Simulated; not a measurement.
La III, configuration [Xe] 5d1 (the NIST ground configuration). Calculated with a radial shooting solver on a logarithmic mesh with Libxc functionals: non-relativistic Kohn-Sham, r2SCAN, spin-unpolarised, spherical densities, point nucleus; meta-GGA in the generalised Kohn-Sham scheme; relativity is left out, which matters for an element this heavy.

X-ray form factor f0, the Fourier transform of the density (f0(0) = 55):

| sin(theta)/lambda (1/angstrom) | f0 (electrons) |
|---|---|
| 0.05 | 54.134 |
| 0.1 | 51.800 |
| 0.15 | 48.605 |
| 0.2 | 45.165 |
| 0.25 | 41.892 |
| 0.3 | 38.972 |
| 0.4 | 34.189 |
| 0.5 | 30.341 |
| 0.6 | 27.020 |
| 0.8 | 21.741 |
| 1 | 18.264 |
| 1.25 | 15.461 |
| 1.5 | 13.201 |
| 2 | 9.225 |

The run behind this took 0.08 s of wall time on one thread (processor not recorded).
